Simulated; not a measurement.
Start from `C=C[SiH](Cl)S[SiH2]Cl` and change one atom or group to get `C=C[SiH](F)S[SiH2]Cl`.

PBE0-D4/def2-TZVP geometries, multiplicity 1. Each molecule was computed in one conformer, which needn't be the lowest.

```
                                        property  `C=C[SiH](Cl)S[SiH2]Cl`
           HOMO energy (ωB97M-V/def2-TZVPP) / eV                   -10.09
              HOMO energy (PBE0/def2-TZVPP) / eV                    -7.95
size of the dipole moment (B3LYP/def2-TZVPP) / D                     1.14
               LUMO energy (PBE/def2-TZVPP) / eV                    -2.11
              LUMO energy (PBE0/def2-TZVPP) / eV                    -1.16
               HOMO energy (PBE/def2-TZVPP) / eV                    -6.75
```

(1) What does the change do to each property? (Estimate.)

Answers

(1) The calculation gave: 
```csv
property,`C=C[SiH](F)S[SiH2]Cl`,shift
HOMO energy (ωB97M-V/def2-TZVPP) / eV,-10.19,-0.10
HOMO energy (PBE0/def2-TZVPP) / eV,-8.03,-0.08
size of the dipole moment (B3LYP/def2-TZVPP) / D,1.17,0.03
LUMO energy (PBE/def2-TZVPP) / eV,-2.07,0.04
LUMO energy (PBE0/def2-TZVPP) / eV,-1.11,0.05
HOMO energy (PBE/def2-TZVPP) / eV,-6.84,-0.09
```

With PBE0 the HOMO falls by 0.08 eV and the LUMO rises by 0.05 eV, so the gap widens by about 0.13 eV. PBE moves the HOMO by -0.09 eV and ωB97M-V by -0.10 eV. Dipoles are sizes alone; their direction can turn.

B3LYP here is the variant with VWN-RPA as its local correlation; programs differ in this.

Positive LUMOs are unbound, so they and the gaps depend on the basis.

Wall times of runs on species here (13 atoms): PBE0-D4/def2-TZVPP single point (2 runs), 2 to 5.5 s each; wB97M-V/def2-TZVPP single point (2 runs), 3.7 to 7.5 s each; PBE0-D4/def2-TZVP relaxation (2 runs), 27 to 56 s each. They ran on one NVIDIA H100 GPU, with 2 threads of AMD EPYC 7R13. The hosts and some GPUs were shared, and the program was a development build.
